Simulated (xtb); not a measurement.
Input for xtb:
```
$ xtb mol.xyz --gfn 2 --chrg -1 --json

# file mol.xyz
6

C     -0.55009148     0.13763145     0.11693591
N      0.70591414    -0.29093378    -0.23103345
H     -0.83922377     0.17135556     1.26181893
H     -1.30757821    -0.53288115    -0.33122954
H     -0.89147856     1.21833411    -0.21627359
H      1.39743039     0.35393926     0.20130295
```

What does this run give for the total energy, partial charges in atom order, HOMO-LUMO gap?


```yaml
total_energy: -7.1862 Eh
partial_charges_in_atom_order: C1 0.13, N2 -0.68, H3 -0.17, H4 -0.08, H5 -0.17, H6 -0.03
HOMO-LUMO gap: 8.34 eV
```
